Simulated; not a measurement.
Task: All-electron calculation, scalar-relativistic Kohn-Sham, LDA (Slater exchange, Perdew-Wang correlation), spin-polarised, spherical densities, finite nucleus; open shells are filled with parallel spins first (spin-orbit coupling, left out, can overturn this in heavy ions); Fermi nuclear charge, rms radius of each element as measured or else 0.836 A^(1/3) + 0.57 fm. Program: a radial shooting solver on a logarithmic mesh with Libxc functionals. Response by self-consistent Sternheimer equations with the Hartree and adiabatic LDA kernel, the relativistic mass of each level held fixed and spin-orbit coupling left out. For heavy and open-shell atoms this level of theory can miss by tens of per cent. Rank I2+, Ru2+, La, Br, Pu, Be+, Sc+, N (NIST ground configurations) by static dipole polarisability, largest first.

Result: La 184.7, Pu 142.1, Sc+ 52.78, Br 22.23, Be+ 21.20, I2+ 13.58, Ru2+ 8.532, N 8.191 bohr^3.

Cost: 8 timed runs behind this took 0.34 to 5.4 s of wall time each (median 2.9 s), on one thread (processor not recorded).
